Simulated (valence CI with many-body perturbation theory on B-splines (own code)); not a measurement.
Values are calculated unless marked as measured or tabulated.
## Cn7+ in three bases

Level of theory: valence CI with perturbative core correlation (CI+MBPT): five valence electrons over a frozen Dirac-Fock core [Rn] 5f14, a basis of 7 s, 7 p, 8 d, 6 f, 4 g, 1 h functions for each j, with the one-electron correlation potential Σ1 (screened to all orders), the two-electron term Σ2, the three-electron term Σ3, Breit, model QED; selected single and double excitations, second order for the rest, scaled by the run's own slope (own B-spline code, finite nucleus).

No measured spectrum was set against this ion. As an estimate, terms of the open shell hold to 2 to 4 % of their energy, and close levels can change places; different configurations can be misplaced against each other by 1,000 to 8,000 cm⁻¹. Among the levels kept, up to 1100 cm⁻¹ of a level comes from second order outside the variational space, and about a tenth of that is noise between levels of different J, which matters for small intervals. Only levels of the ground parity were solved; by the run's estimate the other parity begins above the list, which can be wrong where configurations are misplaced. The start configuration was taken from a lighter ion of the sequence.

The reference run has the lowest level (6d3/2^4 6d5/2) J=5/2 and an ionisation energy of 99.7248 eV. Its largest variational space holds 20000 state functions.

Levels are named by their leading jj configuration (3d3/2^4 stands for four electrons in 3d with j = 3/2), which in mixed levels can hold well under half, so a name can repeat and another be missing. Letters in brackets count levels of one name in rising energy.

Changed runs:
A. basis 6 s, 6 p, 5 d, 5 f, 1 g
B. basis 5 s, 5 p, 4 d, 4 f

Excitation energies of the reference run in cm⁻¹, and shifts in cm⁻¹:

```csv
Level,Reference,A,B
(6d3/2^3 6d5/2^2) J=5/2 [a],23528,-134,-100
(6d3/2^3 6d5/2^2) J=7/2 [a],35043,+19,+846
(6d3/2^3 6d5/2^2) J=3/2 [a],35576,-4.4,+515
(6d3/2^3 6d5/2^2) J=11/2,38350,+125,+1141
(6d3/2^3 6d5/2^2) J=9/2,41070,+81,+1255
(6d3/2^3 6d5/2^2) J=1/2,41413,-37,+435
(6d3/2^3 6d5/2^2) J=5/2 [b],41720,+13,+1012
(6d3/2^3 6d5/2^2) J=7/2 [b],48025,+152,+1630
(6d3/2^3 6d5/2^2) J=3/2 [b],57650,+152,+1245
(6d3/2^2 6d5/2^3) J=5/2 [a],58311,-101,+253
(6d3/2^2 6d5/2^3) J=7/2 [a],64830,-94,+762
(6d3/2^4 7s) J=1/2,64970,-212,-252
Ionisation energy (eV),99.7248,-0.0800,-0.1996
```

Time and hardware: 3 timed runs behind this needed 1.7 to 4.5 min of wall time each, on one thread of Arm Neoverse V2. The hosts were shared with other jobs.
